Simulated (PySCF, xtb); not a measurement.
C4H7ClSi, SMILES C#C[Si](C)(C)Cl.

The structure is a stationary point at B3LYP-D3(BJ)/def2-SVP.

Computed with PySCF with IEF-PCM-ωB97X/def2-SVP.

The values are the electrostatic part of the solvation free energy, E(continuum) − E(gas) at the gas-phase geometry, in a cavity of scaled van der Waals radii (PySCF's table); cavitation and dispersion terms are not included. In vacuum the orbital gap is 12.60 eV. The dipole moment in vacuum is 2.19 D.

| solvent | ε | ΔG(elec) (kcal/mol) | dipole (D) | gap (eV) |
|---|---|---|---|---|
| water | 78.36 | -4.4 | 2.81 | 12.59 |
| tetrahydrofuran | 7.43 | -3.6 | 2.69 | 12.59 |
| 2-propanol | 19.26 | -4.1 | 2.77 | 12.59 |

For comparison, GFN2-xTB/ALPB(water) (xtb, at the GFN2-xTB geometry, all terms of that model) gives -2.4 kcal/mol.
